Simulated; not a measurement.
Values are calculated unless marked as measured or tabulated.
Polarisability of the francium ion Fr+, [Rn], at imaginary frequency. Level of theory: non-relativistic Kohn-Sham, LB94 model potential, spin-polarised, spherical densities, point nucleus; relativity is left out, which matters for an element this heavy (a radial shooting solver on a logarithmic mesh with Libxc functionals). Response by self-consistent Sternheimer equations with the Hartree and adiabatic LDA kernel.

| w (hartree) | alpha1(iw) (bohr^3) | alpha2(iw) (bohr^5) |
|---|---|---|
| 0.00266 | 21.05 | 143.8 |
| 0.0143 | 21.04 | 143.8 |
| 0.0360 | 20.98 | 143.4 |
| 0.0697 | 20.77 | 142.3 |
| 0.118 | 20.26 | 139.6 |
| 0.186 | 19.21 | 133.9 |
| 0.280 | 17.33 | 123.3 |
| 0.413 | 14.49 | 106.4 |
| 0.605 | 10.95 | 83.28 |
| 0.892 | 7.394 | 57.57 |
| 1.35 | 4.495 | 34.36 |
| 2.12 | 2.486 | 17.35 |
| 3.59 | 1.209 | 7.198 |
| 6.94 | 0.4519 | 2.246 |
| 17.5 | 0.1057 | 0.3981 |

Static values: alpha1 = 21.05 bohr^3 (3.120 angstrom^3; uncoupled 36.63), alpha2 = 143.8 bohr^5, alpha3 = 1787 bohr^7. C6 = 218.3, C8 = 7825, triple-dipole C9 = 3294 atomic units. One-pole (London) frequency 4 C6 / (3 alpha1^2) = 0.657 hartree, against 0.822 for minus the highest occupied eigenvalue.

The calculation behind this needed 2.1 s of wall time on one thread (processor not recorded).
